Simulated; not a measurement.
Cr+, 23 electrons, occupied as [Ar] 3d5. Method: scalar-relativistic Kohn-Sham, BLYP, spin-polarised, spherical densities, point nucleus; open shells are filled with parallel spins first; computed with a radial shooting solver on a logarithmic mesh with Libxc functionals.

Unscreened Slater integrals over Kohn-Sham orbitals (hartree). They are taken over the spin-up orbitals. Empty in this configuration: 4s.

F0(3d,3d): 0.68176
F2(3d,3d): 0.30167
F4(3d,3d): 0.18516
F0(3d,3p): 0.78690
F2(3d,3p): 0.35777
G1(3d,3p): 0.44424
G3(3d,3p): 0.26491
F0(3d,3s): 0.80785
G2(3d,3s): 0.33193
F0(3d,2p): 0.99268
F2(3d,2p): 0.16295
G1(3d,2p): 0.11352
G3(3d,2p): 0.064285
F0(3d,4s): 0.37249
G2(3d,4s): 0.062738
F0(3p,3p): 0.93581
F2(3p,3p): 0.46664
F0(3p,3s): 0.96550
G1(3p,3s): 0.63904
F0(3p,2p): 1.2778
F2(3p,2p): 0.24667
G0(3p,2p): 0.096191
G2(3p,2p): 0.10010
F0(3p,4s): 0.38845
G1(3p,4s): 0.023917
F0(3s,3s): 0.99832
F0(3s,2p): 1.3314
G1(3s,2p): 0.10764
F0(3s,4s): 0.39058
G0(3s,4s): 0.016716
F0(2p,2p): 3.5145
F2(2p,2p): 1.6507
F0(2p,4s): 0.41514
G1(2p,4s): 0.0083226
F0(4s,4s): 0.30164

Derived for the open shells (J is the average intra-shell exchange parameter used in DFT+U). 3d: Racah B = F2/49 - 5 F4/441 = 0.004057 hartree, C = 35 F4/441 = 0.01470 hartree, C/B = 3.62, F4/F2 = 0.614, J = (F2 + F4)/14 = 0.03477 hartree.

Time and hardware: the calculation behind this took 0.17 s of wall time on one thread (processor not recorded).
